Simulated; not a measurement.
## Molecular dynamics of CH₆B₂S

The input (input.yaml):

```yaml
crystal:
  periodic: [false, false, false]
  atoms:
    - { symbol: B, position_ang: [-0.762386, 1.228652, -0.124155] }
    - { symbol: C, position_ang: [-0.365649, -0.029842, 0.711564] }
    - { symbol: B, position_ang: [1.020165, -0.433326, 0.075446] }
    - { symbol: S, position_ang: [1.245536, -1.691384, -1.187771] }
    - { symbol: H, position_ang: [-1.577296, 1.145221, -1.011066] }
    - { symbol: H, position_ang: [-0.219096, 2.289268, 0.066921] }
    - { symbol: H, position_ang: [-0.147507, 0.265779, 1.755504] }
    - { symbol: H, position_ang: [-1.108344, -0.84284, 0.664469] }
    - { symbol: H, position_ang: [2.043321, 0.128047, 0.369661] }
    - { symbol: H, position_ang: [-0.045544, -2.110776, -1.317574] }
basis:
  gaussian: { orbitals: "6-31G*" }
hamiltonian:
  xc: pbe
md:
  timestep: 0.25
  n_steps: 150
  ensemble: nve
  temperature: 400.0
  initial_velocities: maxwell_boltzmann
  seed: 396227
```

Launched with:

```bash
$ dft run input.yaml --threads 1 --pin off --max-ram 2048MiB --backend cpu --events-out ev --progress --plain --runs-dir out
```

It starts from a relaxed structure.

Output, in part (one step line in 3, the closing report, with atoms numbered from 0):

```
md step     0: t =     0.00 fs  T =   400.0 K  F+E_penalty+E_count = -13313.55905266 eV  E_kin = 0.413632 eV  conserved = -13313.14542066 eV  (26 SCF iters)
md step     3: t =     0.75 fs  T =   373.8 K  F+E_penalty+E_count = -13313.53184620 eV  E_kin = 0.386556 eV  conserved = -13313.14528987 eV  (30 SCF iters)
md step     6: t =     1.50 fs  T =   309.2 K  F+E_penalty+E_count = -13313.46485574 eV  E_kin = 0.319789 eV  conserved = -13313.14506718 eV  (31 SCF iters)
md step     9: t =     2.25 fs  T =   235.1 K  F+E_penalty+E_count = -13313.38802147 eV  E_kin = 0.243161 eV  conserved = -13313.14486006 eV  (31 SCF iters)
md step    12: t =     3.00 fs  T =   179.0 K  F+E_penalty+E_count = -13313.32989334 eV  E_kin = 0.185147 eV  conserved = -13313.14474672 eV  (31 SCF iters)
md step    15: t =     3.75 fs  T =   156.3 K  F+E_penalty+E_count = -13313.30636815 eV  E_kin = 0.161612 eV  conserved = -13313.14475631 eV  (31 SCF iters)
md step    18: t =     4.50 fs  T =   165.8 K  F+E_penalty+E_count = -13313.31631037 eV  E_kin = 0.171443 eV  conserved = -13313.14486690 eV  (31 SCF iters)
md step    21: t =     5.25 fs  T =   192.8 K  F+E_penalty+E_count = -13313.34443750 eV  E_kin = 0.199414 eV  conserved = -13313.14502371 eV  (31 SCF iters)
md step    24: t =     6.00 fs  T =   216.5 K  F+E_penalty+E_count = -13313.36899243 eV  E_kin = 0.223827 eV  conserved = -13313.14516560 eV  (31 SCF iters)
md step    27: t =     6.75 fs  T =   218.1 K  F+E_penalty+E_count = -13313.37078027 eV  E_kin = 0.225544 eV  conserved = -13313.14523658 eV  (31 SCF iters)
md step    30: t =     7.50 fs  T =   189.7 K  F+E_penalty+E_count = -13313.34138466 eV  E_kin = 0.196192 eV  conserved = -13313.14519256 eV  (31 SCF iters)
md step    33: t =     8.25 fs  T =   139.4 K  F+E_penalty+E_count = -13313.28913660 eV  E_kin = 0.144116 eV  conserved = -13313.14502096 eV  (31 SCF iters)
md step    36: t =     9.00 fs  T =    91.8 K  F+E_penalty+E_count = -13313.23972480 eV  E_kin = 0.094936 eV  conserved = -13313.14478835 eV  (30 SCF iters)
md step    39: t =     9.75 fs  T =    78.3 K  F+E_penalty+E_count = -13313.22564561 eV  E_kin = 0.080985 eV  conserved = -13313.14466059 eV  (23 SCF iters)
md step    42: t =    10.50 fs  T =   115.1 K  F+E_penalty+E_count = -13313.26375403 eV  E_kin = 0.118976 eV  conserved = -13313.14477781 eV  (30 SCF iters)
md step    45: t =    11.25 fs  T =   186.6 K  F+E_penalty+E_count = -13313.33800872 eV  E_kin = 0.192944 eV  conserved = -13313.14506503 eV  (30 SCF iters)
md step    48: t =    12.00 fs  T =   255.5 K  F+E_penalty+E_count = -13313.40946384 eV  E_kin = 0.264171 eV  conserved = -13313.14529315 eV  (31 SCF iters)
md step    51: t =    12.75 fs  T =   290.5 K  F+E_penalty+E_count = -13313.44571329 eV  E_kin = 0.300389 eV  conserved = -13313.14532396 eV  (31 SCF iters)
md step    54: t =    13.50 fs  T =   285.2 K  F+E_penalty+E_count = -13313.44005939 eV  E_kin = 0.294869 eV  conserved = -13313.14519073 eV  (28 SCF iters)
md step    57: t =    14.25 fs  T =   254.9 K  F+E_penalty+E_count = -13313.40862561 eV  E_kin = 0.263620 eV  conserved = -13313.14500552 eV  (31 SCF iters)
md step    60: t =    15.00 fs  T =   223.3 K  F+E_penalty+E_count = -13313.37574310 eV  E_kin = 0.230873 eV  conserved = -13313.14486973 eV  (32 SCF iters)
md step    63: t =    15.75 fs  T =   207.8 K  F+E_penalty+E_count = -13313.35976764 eV  E_kin = 0.214931 eV  conserved = -13313.14483616 eV  (32 SCF iters)
md step    66: t =    16.50 fs  T =   213.4 K  F+E_penalty+E_count = -13313.36551714 eV  E_kin = 0.220622 eV  conserved = -13313.14489493 eV  (31 SCF iters)
md step    69: t =    17.25 fs  T =   232.4 K  F+E_penalty+E_count = -13313.38528454 eV  E_kin = 0.240295 eV  conserved = -13313.14498968 eV  (31 SCF iters)
md step    72: t =    18.00 fs  T =   252.6 K  F+E_penalty+E_count = -13313.40625487 eV  E_kin = 0.261193 eV  conserved = -13313.14506175 eV  (28 SCF iters)
md step    75: t =    18.75 fs  T =   264.3 K  F+E_penalty+E_count = -13313.41838483 eV  E_kin = 0.273290 eV  conserved = -13313.14509441 eV  (31 SCF iters)
md step    78: t =    19.50 fs  T =   262.9 K  F+E_penalty+E_count = -13313.41693212 eV  E_kin = 0.271816 eV  conserved = -13313.14511567 eV  (31 SCF iters)
md step    81: t =    20.25 fs  T =   246.0 K  F+E_penalty+E_count = -13313.39948495 eV  E_kin = 0.254344 eV  conserved = -13313.14514137 eV  (31 SCF iters)
md step    84: t =    21.00 fs  T =   212.2 K  F+E_penalty+E_count = -13313.36457040 eV  E_kin = 0.219450 eV  conserved = -13313.14512013 eV  (31 SCF iters)
md step    87: t =    21.75 fs  T =   167.3 K  F+E_penalty+E_count = -13313.31796508 eV  E_kin = 0.172978 eV  conserved = -13313.14498747 eV  (31 SCF iters)
md step    90: t =    22.50 fs  T =   130.1 K  F+E_penalty+E_count = -13313.27931185 eV  E_kin = 0.134506 eV  conserved = -13313.14480550 eV  (30 SCF iters)
md step    93: t =    23.25 fs  T =   123.8 K  F+E_penalty+E_count = -13313.27277253 eV  E_kin = 0.128014 eV  conserved = -13313.14475859 eV  (30 SCF iters)
md step    96: t =    24.00 fs  T =   153.9 K  F+E_penalty+E_count = -13313.30408858 eV  E_kin = 0.159170 eV  conserved = -13313.14491853 eV  (31 SCF iters)
md step    99: t =    24.75 fs  T =   200.0 K  F+E_penalty+E_count = -13313.35198653 eV  E_kin = 0.206850 eV  conserved = -13313.14513651 eV  (31 SCF iters)
md step   102: t =    25.50 fs  T =   233.5 K  F+E_penalty+E_count = -13313.38666288 eV  E_kin = 0.241426 eV  conserved = -13313.14523726 eV  (30 SCF iters)
md step   105: t =    26.25 fs  T =   239.3 K  F+E_penalty+E_count = -13313.39264606 eV  E_kin = 0.247458 eV  conserved = -13313.14518842 eV  (31 SCF iters)
md step   108: t =    27.00 fs  T =   221.8 K  F+E_penalty+E_count = -13313.37442009 eV  E_kin = 0.229354 eV  conserved = -13313.14506614 eV  (31 SCF iters)
md step   111: t =    27.75 fs  T =   195.7 K  F+E_penalty+E_count = -13313.34729028 eV  E_kin = 0.202332 eV  conserved = -13313.14495818 eV  (31 SCF iters)
md step   114: t =    28.50 fs  T =   174.9 K  F+E_penalty+E_count = -13313.32576631 eV  E_kin = 0.180861 eV  conserved = -13313.14490528 eV  (30 SCF iters)
md step   117: t =    29.25 fs  T =   167.0 K  F+E_penalty+E_count = -13313.31761853 eV  E_kin = 0.172723 eV  conserved = -13313.14489505 eV  (31 SCF iters)
md step   120: t =    30.00 fs  T =   174.0 K  F+E_penalty+E_count = -13313.32481972 eV  E_kin = 0.179919 eV  conserved = -13313.14490121 eV  (31 SCF iters)
md step   123: t =    30.75 fs  T =   194.8 K  F+E_penalty+E_count = -13313.34640933 eV  E_kin = 0.201479 eV  conserved = -13313.14492997 eV  (31 SCF iters)
md step   126: t =    31.50 fs  T =   225.0 K  F+E_penalty+E_count = -13313.37765670 eV  E_kin = 0.232645 eV  conserved = -13313.14501204 eV  (31 SCF iters)
md step   129: t =    32.25 fs  T =   253.1 K  F+E_penalty+E_count = -13313.40686154 eV  E_kin = 0.261721 eV  conserved = -13313.14514073 eV  (28 SCF iters)
md step   132: t =    33.00 fs  T =   262.7 K  F+E_penalty+E_count = -13313.41693139 eV  E_kin = 0.271685 eV  conserved = -13313.14524676 eV  (30 SCF iters)
md step   135: t =    33.75 fs  T =   241.5 K  F+E_penalty+E_count = -13313.39500350 eV  E_kin = 0.249769 eV  conserved = -13313.14523432 eV  (30 SCF iters)
md step   138: t =    34.50 fs  T =   193.3 K  F+E_penalty+E_count = -13313.34493513 eV  E_kin = 0.199876 eV  conserved = -13313.14505947 eV  (30 SCF iters)
md step   141: t =    35.25 fs  T =   142.4 K  F+E_penalty+E_count = -13313.29206066 eV  E_kin = 0.147250 eV  conserved = -13313.14481029 eV  (30 SCF iters)
md step   144: t =    36.00 fs  T =   121.4 K  F+E_penalty+E_count = -13313.27021181 eV  E_kin = 0.125521 eV  conserved = -13313.14469119 eV  (30 SCF iters)
md step   147: t =    36.75 fs  T =   145.3 K  F+E_penalty+E_count = -13313.29511279 eV  E_kin = 0.150290 eV  conserved = -13313.14482270 eV  (30 SCF iters)
md step   150: t =    37.50 fs  T =   197.6 K  F+E_penalty+E_count = -13313.34937191 eV  E_kin = 0.204283 eV  conserved = -13313.14508856 eV  (27 SCF iters)
Total energy: -13313.34940231 eV, -489.2565664225 hartree
Atom 0 at    -0.766758     1.324051    -0.052399 Å, force    -0.773297    -1.865657     0.353903 eV/Å
Atom 1 at    -0.416409    -0.033085     0.715089 Å, force     0.204373     0.197112    -0.079684 eV/Å
Atom 2 at     0.991859    -0.392049    -0.018119 Å, force    -1.112926     0.211437     0.391335 eV/Å
Atom 3 at     1.282310    -1.740990    -1.186039 Å, force     0.171916     0.182041     0.029945 eV/Å
Atom 4 at    -1.610403     1.329496    -0.922383 Å, force     0.184490     0.010421     0.014924 eV/Å
Atom 5 at    -0.225227     2.280418     0.268927 Å, force     0.773392     1.455483     0.227447 eV/Å
Atom 6 at    -0.153532     0.166533     1.814521 Å, force    -0.218565    -0.084036    -1.125552 eV/Å
Atom 7 at    -1.256843    -0.770192     0.625845 Å, force     0.705130     0.126320     0.055318 eV/Å
Atom 8 at     1.907484     0.392265     0.150420 Å, force     0.009037    -0.478549    -0.114618 eV/Å
Atom 9 at     0.069708    -2.373195    -1.272619 Å, force     0.056449     0.245428     0.246983 eV/Å
Dipole moment:    -0.210112    -0.148081     0.130898 e Å
```

The run went to its last step. The conserved energy stayed within 0.076 meV per atom of its start (net change 0.033 meV per atom), so the integration is sound. A run of 0.037 ps of so small a system gives no equilibrium averages.

The same pairs are bonded in the first frame and the last. Pairs count as bonded within 1.25 times the sum of covalent radii (0.12 Å more for H–H).

Last frame:

```xyz
10
Properties=species:S:1:pos:R:3
B -0.767 1.324 -0.052
C -0.416 -0.033 0.715
B 0.992 -0.392 -0.018
S 1.282 -1.741 -1.186
H -1.610 1.329 -0.922
H -0.225 2.280 0.269
H -0.153 0.167 1.815
H -1.257 -0.770 0.626
H 1.907 0.392 0.150
H 0.070 -2.373 -1.273
```

Time of the run: 2.9 min on 1 thread of Intel(R) Xeon(R) 6975P-C (Granite Rapids), with other jobs on the host, peak memory 0.12 GiB.
